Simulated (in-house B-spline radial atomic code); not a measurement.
## Excitations of Hs⁸⁺ by several methods

Full response, energies in eV; labels give the largest channel, * marks a mixed state, a dash one above the method's threshold, and an imaginary frequency an unstable closed-shell reference. Computed with a B-spline radial code for spherical atoms: linear response of the closed shell [Rn] 5f14 with each method's own kernel (bare exchange for TDHF, static screening on G0W0 levels for BSE, the adiabatic kernel for functionals); scalar-relativistic (spin-free one-electron X2C), finite nucleus, no spin-orbit coupling, no double excitations, S, P, D and F terms only; shells from n = 4 respond. Only terms of natural parity with L up to 3 were computed.

Spin-orbit coupling is strong here, so these LS terms don't match observed levels.

| method | 5f → 6d 1F | 5f → 6d 1P | 6p → 6d 1F | α (bohr³) |
| --- | --- | --- | --- | --- |
| TDHF | ? | ? | ? | ? |
| BSE on G0W0@HF | ? | ? | ? | ? |
| LDA VWN5 | 50.36 | 51.27 | 53.04 | 2.097 |
| PBE | 50.51 | 51.39 | 52.77 | 2.106 |
| PBE0 | 51.56 | 51.95* | 53.13 | 2.099 |
| B3LYP (VWN-RPA) | 50.95 | 51.47 | 52.94 | 2.102 |
| CAM-B3LYP | 50.80 | 51.32 | 52.89 | 2.103 |
| LC-wPBE | 50.44 | 51.27 | 52.67 | 2.109 |
| wB97X | 51.52 | 52.07* | 53.07 | 2.103 |
| HSE06 | 51.55 | 51.92* | 53.06 | 2.101 |
| BHandHLYP | 52.11 | 52.02* | 53.27 | 2.096 |
| BLYP | 50.05 | 50.96 | 52.61 | 2.109 |
| PBEsol | 50.54 | 51.44 | 52.93 | 2.102 |
| BP86 | 50.63 | 51.53 | 52.88 | 2.104 |
| LDA exchange-only | 49.86 | 50.81 | 52.82 | 2.11 |
| B97-1 | 51.36 | 51.87 | 53.13 | 2.099 |
| RPBE | 50.57 | 51.45 | 52.71 | 2.108 |
| OLYP | 51.17 | 52.00 | 52.93 | 2.091 |

Question: What does BSE on G0W0@HF give?

Answer: 5f → 6d 1F: 53.11; 5f → 6d 1P: 52.65; 6p → 6d 1F: 54.18; α: 2.044 (eV, bohr³).

Question: What does TDHF give?

Answer: 5f → 6d 1F: 54.10; 5f → 6d 1P: 52.94*; 6p → 6d 1F: 53.73; α: 2.091 (eV, bohr³).

Timing: 18 timed runs behind this took 3 to 5.2 s of wall time each (median 4.2 s), on one thread of AMD EPYC 9R45 (Zen 5). The hosts were shared with other jobs.
